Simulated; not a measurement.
System: sum formula FeO2H2, charge 0, multiplicity 5. The spin state was set by rule; other spins were not relaxed. SMILES: [Fe]([OH])[OH]

Atoms: Fe1, O2, H3, O4, H5. Bonds: Fe1-O2, Fe1-O4, O2-H3, O4-H5.

Optimised bond lengths (Å) and angles (degrees) at several levels: SVWN5/def2-TZVP with the program; PBE0/def2-TZVP with the program; wB97X-V/def2-TZVP with the program.

```
coordinate  SVWN5/def2-TZVP  PBE0/def2-TZVP  wB97X-V/def2-TZVP
----------  ---------------  --------------  -----------------
Fe1-O2                1.746           1.785                  …
O2-H3                 0.969           0.955                  …
O2-Fe1-O4             177.8           176.3                  …
Fe1-O2-H3             129.7           128.6                  …
```

**Question.** Complete the blanks.

**Answer.** 
- Fe1-O2, wB97X-V/def2-TZVP: 1.788
- O2-H3, wB97X-V/def2-TZVP: 0.956
- O2-Fe1-O4, wB97X-V/def2-TZVP: 176.8
- Fe1-O2-H3, wB97X-V/def2-TZVP: 131.2
